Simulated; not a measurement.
Spin states of FHSi (F[SiH]). Each multiplicity (1, 3) was relaxed separately from this start (or a copy with other small noise):

```xyz
3

F      1.3259    -0.2797    -0.0046
Si    -0.0794     0.6008    -0.0061
H     -1.2465    -0.3211     0.0107
```

Charge 0. Energies are electronic, without zero-point terms. Only these multiplicities were tried. The multiplicity alone is fixed; the spatial state is the one that the search reached.

Question: Which multiplicity is lowest with PBE/def2-TZVP (unrestricted), and by how much?

Answer: Singlet < triplet. The singlet lies lowest; the triplet follows 34.3 kcal/mol above it.

| state | ΔE (kcal/mol) | <S²> | point group | bonding | Hessian |
|---|---|---|---|---|---|
| singlet | 0.0 | 0.00 | Cs | same bonds | minimum |
| triplet | 34.3 | 2.00 | Cs | same bonds | minimum |

- singlet: Bond lengths (Å): F1–Si2 1.634, Si2–H3 1.556; angles (°): F1–Si2–H3 96.2.
- triplet: Bond lengths (Å): F1–Si2 1.627, Si2–H3 1.507; angles (°): F1–Si2–H3 113.7.
